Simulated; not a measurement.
Input file:

```yaml
crystal:
  periodic: [false, false, false]
  atoms:
    - { symbol: Si, position_ang: [-1.0907, 1.6756, 0.2629] }
    - { symbol: S, position_ang: [0.9727, 1.3486, 0.4365] }
    - { symbol: S, position_ang: [0.9287, -0.495, 1.3342] }
    - { symbol: Si, position_ang: [1.0693, -1.7793, -0.3796] }
    - { symbol: H, position_ang: [-1.76, 1.7636, 1.5803] }
    - { symbol: H, position_ang: [-1.7549, 0.646, -0.5495] }
    - { symbol: H, position_ang: [1.49383, 2.49428, -0.12941] }
    - { symbol: H, position_ang: [-0.1485, -1.4809, -1.2333] }
    - { symbol: H, position_ang: [0.9388, -3.1847, 0.1218] }
    - { symbol: H, position_ang: [2.2435, -1.5622, -1.1276] }
basis:
  gaussian: { orbitals: def2-SVP }
hamiltonian:
  xc: pbe
  dispersion: d4
relax:
  f_tol: 0.02
  max_steps: 50
```

Run as:

```bash
$ dft run input.yaml --threads 2 --pin off --max-ram 3072MiB --backend cpu --events-out ev --progress --plain --runs-dir out
```

Hardware: 2 threads of Intel(R) Xeon(R) 6975P-C (Granite Rapids) (shared host).

Question: Roughly how long does this run take, and how much memory?

Answer: 25 s, with a peak of 0.16 GiB, for 24 ionic steps.
